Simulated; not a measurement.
Task: The mean radii <r> (bohr) of the occupied orbitals of an atom or ion are listed with their occupations. Calculated with a radial shooting solver on a logarithmic mesh with Libxc functionals: Dirac Kohn-Sham, LB94 model potential, spin-unpolarised, spherical densities, finite nucleus; Fermi nuclear charge, rms radius of each element as measured or else 0.836 A^(1/3) + 0.57 fm.

orbital  occ.      <r>
1s1/2       2  0.01160
2s1/2       2  0.04734
2p1/2       2  0.03758
2p3/2       4  0.04895
3s1/2       2   0.1177
3p1/2       2   0.1087

Name the element and its charge. Open shells, if any, fill j = l - 1/2 first.

Result: Z = 102, nobelium, charge +88: No88+ in [Ne] 3s2 3p2. The 1s radius gives Z: for a bare nucleus <r> = (2 gamma + 1)/(2Z) with gamma = sqrt(1 - (Z/c)^2), 0.01145 bohr for Z = 102, and screening makes it slightly larger (0.01160 here). The occupations add up to 14, and the charge is Z minus that.

Time and hardware: the calculation behind this took 0.1 s on one thread (processor not recorded).
